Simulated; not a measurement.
Computed with an electronic-structure code on PBE0-D4/def2-TZVP structures; ΔE is electronic, products minus reactants. CCSD(T)/CBS adds triple-zeta CCSD(T) − MP2 to the extrapolated MP2 energy (def2 sets, frozen cores). DFT in def2-TZVPP. B3LYP here is the variant with VWN-RPA as its local correlation; programs differ in this. One conformer a species, not always the lowest.

Consider the redistribution: `BO[SiH2]C#C` + `[SiH3][BH][AlH][SiH3]` → `C#C[SiH2][AlH][SiH3]` + `BOB[SiH3]`.

`BO[SiH2]C#C`:

```xyz
10

B     0.422   -1.145   -1.849
O     0.527   -0.998   -0.513
Si    0.735    0.344    0.430
C    -0.803    0.662    1.347
C    -1.813    0.896    1.963
H     0.499   -0.183   -2.569
H     0.257   -2.250   -2.282
H     1.827    0.057    1.384
H     1.054    1.517   -0.418
H    -2.707    1.100    2.507
```

`[SiH3][BH][AlH][SiH3]`:

Z-matrix (Å, degrees):
```
Si
B 1 2.008
H 1 1.490 2 114.7
H 1 1.490 2 113.9 3 125.2
H 1 1.496 2 104.5 3 -117.0
Al 2 2.097 1 123.4 3 21.1
H 2 1.201 1 114.5 3 -164.9
Si 6 2.465 2 119.8 1 81.6
H 6 1.594 2 121.6 1 -95.0
H 8 1.490 6 113.0 2 7.4
H 8 1.492 6 111.3 2 128.4
H 8 1.493 6 110.3 2 -112.7
```

`C#C[SiH2][AlH][SiH3]`:

Cartesian coordinates in Å:
```
C -1.014 -1.360 -0.969
C 0.131 -1.143 -1.377
Si 1.579 -0.009 -1.479
Al -0.474 0.787 -0.369
Si -0.394 0.610 2.065
H -1.942 -1.854 -0.768
H 1.900 0.238 -2.905
H 2.719 -0.636 -0.769
H -1.410 1.686 -1.280
H -1.712 0.247 2.665
H 0.576 -0.448 2.474
H 0.039 1.883 2.712
```

`BOB[SiH3]`:

Z-matrix (Å, degrees):
```
Si
B 1 2.028
H 1 1.491 2 109.1
H 1 1.491 2 109.1 3 -116.7
H 1 1.487 2 113.8 3 121.6
O 2 1.368 1 120.4 3 -121.4
H 2 1.204 1 121.5 3 58.6
B 6 1.368 2 124.7 1 -179.9
H 8 1.199 6 119.5 2 -0.2
H 8 1.195 6 117.3 2 179.9
```

```csv
level,ΔE (kcal/mol),difference from CCSD(T)/CBS
PBE-D4,-18.4,-6.5
r2SCAN-D4,-16.4,-4.5
PBE0-D4,-17.0,-5.1
B3LYP-D4,-12.0,-0.1
PBE,-17.4,-5.5
r2SCAN,-16.2,-4.3
B3LYP,-10.4,1.5
MP2/def2-TZVPP,-13.4,-1.5
SCS-MP2/def2-TZVPP,-10.4,1.5
CCSD/def2-TZVPP,-9.8,2.1
CCSD(T)/def2-TZVPP,-12.3,-0.4
HF/def2-QZVPP,-1.4,10.5
SCS-MP2/def2-QZVPP,-10.0,1.9
HF/CBS(def2),-1.4,10.5
MP2/CBS(def2),-13.0,-1.1
CCSD/CBS(def2),-9.4,2.5
CCSD(T)/CBS,-11.9,0
```

Largest T1 diagnostic among the species: 0.015.

From PBE to PBE0 (25 % exact exchange), in def2-TZVPP and without D4, ΔE moves by +1.2 kcal/mol. In def2-TZVPP, CCSD(T) changes the Hartree–Fock value by −10.6 kcal/mol (the triples alone add −2.5 kcal/mol) and MP2 changes it by −11.8 kcal/mol. The D4 term adds −1.6 kcal/mol with B3LYP and −0.8 kcal/mol with PBE0; it sums over pairs of atoms, weighted by their polarisabilities, and B3LYP, whose exchange is more repulsive, gets the larger term.

CCSD(T)/CBS has its own doubt, a few kJ/mol and more with outer-core shells, so smaller differences from it don't rank the levels.

Wall-clock times of runs on species here (10 to 12 atoms): PBE-D4/def2-TZVPP single point (4 runs), 1.9 to 2.9 s each; PBE0-D4/def2-TZVPP single point (4 runs), 2.5 to 3.3 s each; B3LYP-D4/def2-TZVPP single point (4 runs), 3.7 to 5.5 s each; MP2/def2-QZVPP single point (4 runs), 19 to 33 s each; CCSD(T)/def2-TZVPP single point (4 runs), 46 s to 4 min each; PBE0-D4/def2-TZVP vibrational analysis (3 runs), 2 to 2.5 min each. They ran on 2 to 4 threads of Arm Neoverse V1 or Intel Xeon Platinum 8488C (where recorded). Some hosts were shared, and the program was a development build.
